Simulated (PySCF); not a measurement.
A PySCF script (with the pyscf-properties extension) for the NMR shieldings of `[SiH3]c1cnn(CCC)n1`, C₅H₁₁N₃Si, on a GFN2-xTB geometry:

```python
import basis_set_exchange as bse
import numpy as np
from pyscf import gto, dft
from pyscf.prop import nmr

atoms = """
C    -2.309265    0.985046    0.611359
C    -2.437635   -0.347686   -0.114917
C    -1.355213   -0.515166   -1.184562
N    -0.057366   -0.629237   -0.586229
N     0.328983   -1.709426    0.050805
C     1.548805   -1.424644    0.473436
C     1.877817   -0.122538    0.061075
Si    3.431573    0.885661    0.318112
N     0.821606    0.338994   -0.608588
H    -1.322990    1.084186    1.058555
H    -3.052610    1.062884    1.400904
H    -2.452213    1.811821   -0.080863
H    -3.415312   -0.416594   -0.594562
H    -2.348394   -1.171144    0.596084
H    -1.542551   -1.420832   -1.767608
H    -1.325338    0.353971   -1.844442
H     2.130286   -2.128252    1.031910
H     4.375495    0.026851    1.040175
H     3.117672    2.071742    1.116846
H     3.981503    1.275042   -0.980526
"""
names = dict.fromkeys(["C", "N", "Si", "H"], "pcSseg-1")
basis = {el: gto.basis.parse(bse.get_basis(n, elements=[el], fmt="nwchem")) for el, n in names.items()}
mol = gto.M(atom=atoms, basis=basis, charge=0, verbose=0)
mf = dft.RKS(mol, xc="PBE0")
mf.grids.level = 2
mf.grids.alignment = dft.numint.BLKSIZE   # the property module wants whole blocks of grid points
mf.conv_tol = 1e-9
mf.kernel()

calc = nmr.RKS(mf)   # GIAO
C = mf.mo_coeff
Co = C[:, mf.mo_occ > 0]
resp = mf.gen_response(singlet=True, hermi=2)
def vind(x):   # induced exchange potential for any number of trial vectors
    d = np.einsum("pi,xij,qj->xpq", C, 2 * x.reshape(-1, C.shape[1], Co.shape[1]), Co, optimize=True)
    return np.einsum("xpq,pi,qj->xij", resp(d - d.transpose(0, 2, 1)), C, Co, optimize=True).ravel()
mo1, _ = nmr.rhf.solve_mo1(calc, with_cphf=vind)
sigma = calc.kernel(mo1)
for i, s in enumerate(sigma):   # ppm
    print("%2d %-2s %9.2f" % (i, mol.atom_pure_symbol(i), np.trace(s) / 3))
```

**Question.** What does it print?

**Answer.** 
```
 0 C     173.50
 1 C     157.78
 2 C     129.30
 3 N     -24.51
 4 N     -90.34
 5 C      38.69
 6 C      48.61
 7 Si    434.35
 8 N    -115.68
 9 H      31.09
10 H      30.73
11 H      30.87
12 H      30.03
13 H      29.57
14 H      26.99
15 H      27.37
16 H      23.83
17 H      27.29
18 H      27.15
19 H      27.14
```

These numbers come from an equivalent density-fitted implementation of the same equations, which agrees with the script to about 0.01 ppm for H and up to a few tenths of a ppm for heavy atoms, so last digits may differ.

**Question.** Turn these shieldings into chemical shifts. Chemical shifts δ = σref − σ; ¹³C (σref 186.93) and ²⁹Si (σref 349.16) and ¹H (σref 31.72) against TMS; ¹⁵N (σref 267.73) against NH3, all at this level.

**Answer.** Averaging equivalent atoms: C 5: 148.2; C 6: 138.3; C 2: 57.6; C 1: 29.1; C 0: 13.4; N 8: 383.4; N 4: 358.1; N 3: 292.2; Si 7: -85.2; H 16: 7.89; H 14/15: 4.54; H 17/18/19: 4.52; H 12/13: 1.92; H 9/10/11: 0.82 ppm. Experimental scales use liquid or dissolved standards, which lie at an offset from isolated NH3 (liquid NH3: subtract about 20 ppm). Unscaled 15N shifts of sp2 nitrogen come out 20 to 40 ppm too high even then.

Size and cost of the density-fitted run: 215 basis functions, 48 s wall time on 1 thread of an Arm Neoverse V1, shared host; peak memory 1 GiB.
